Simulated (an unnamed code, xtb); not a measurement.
One start relaxed at several levels (xtb for GFN2-xTB, else the unnamed code in def2-TZVPD with def2 ECPs; the unnamed code runs restricted): [NbOF4]−, start shape: pentagonal planar.

```xyz
6

Nb     0.0209     0.0015    -0.0108
F     -0.0969     1.6427    -1.5173
F     -2.0302     0.8742     0.0794
F     -1.1291    -1.1004     1.5514
F      1.3613    -1.5522     0.8646
O      1.8739     0.1342    -0.9673
```
Charge -1, spin multiplicity 1.

The start has about C2v symmetry, which a relaxation tends to keep; saddle points are then followed down their imaginary modes, and whether a run stops on one can hang on numerical noise. Bonds are judged by distance (1.2 times the sum of covalent radii, 1.32 for bridging hydrogen, 1.5 where pieces are held stiffly; atoms across a flat four-ring of two O, N, S or halogen bridges, and doubly bridged s-block atoms, are not joined).

```csv
level,first stationary point,lowering from it (kcal/mol),final structure,point group,F–Nb bonds (Å),Nb–O bonds (Å),lowest mode (cm⁻¹),"rough cost (core-s, shared machine)"
GFN2-xTB,minimum,0.0,"same bonds, square pyramidal, O at the apex",C4v,1.888,1.705,80,-
PBE0-D3(BJ),"saddle of order 2, 296i, 234i cm⁻¹",131.1,"same bonds, square pyramidal, O at the apex",C4v,1.928,1.708,82,500
```

GFN2-xTB: The run left the plane of its flat start without a push: numerical noise or an electronic solution of lower symmetry broke it.
